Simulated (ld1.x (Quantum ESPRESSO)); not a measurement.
**LDA (PZ) TM dataset for Am (Z = 95), scalar-relativistic all-electron reference.**

```json
{
 "Element": "Am (Z = 95)",
 "Generator": "ld1.x (Quantum ESPRESSO) 7.5",
 "Type": "norm-conserving Troullier–Martins (Kleinman–Bylander form)",
 "Functional": "LDA (PZ)",
 "Relativity": "scalar-relativistic",
 "Frozen core": "[Rn] 5f6",
 "Valence charge": "3",
 "Reference configuration": "6d1 7s2 7p0",
 "Partial waves": "7p (bound, empty): rc 3.55 bohr; 6d (bound): rc 3.65 bohr; 7s (bound): rc 3.10 bohr",
 "Local potential": "the s channel",
 "Core correction": "a·sin(br)/r model core, default radius (core density twice the valence density)"
}
```

All-electron outer shells of the reference configuration (LDA (PZ), scalar-relativistic, ld1.x):

| shell | level (eV) | outermost node (bohr) | outermost maximum (bohr) |
| --- | --- | --- | --- |
| 6p | -25.48 | 0.83 | 1.50 |
| 5f | -6.12 | 0.41 | 0.95 |
| 7s | -4.63 | 1.64 | 3.27 |
| 6d | -2.27 | 1.00 | 2.30 |
| 7p | -1.19 | 2.09 | 4.81 |

Results:

```
Cutoffs needed           : 10 Ry and 12 Ry (the cutoffs (Ry, on a coarse ladder) from which the occupation-weighted sum of valence levels, in a spherical-Bessel basis at the reference potential, stays within 10 and 1 mRy of its value at 400 Ry)
Ghost test               : no extra level below or beside the all-electron valence levels (p, d, s, f tested) (spherical-Bessel basis up to 400 Ry, 20 bohr box)
Largest excitation error : -129 meV (all-electron minus pseudo) for 6d1 7s0 7p0, out of 7 test configurations
```

Generation and tests took about 3.5 s on one core of a shared server CPU.
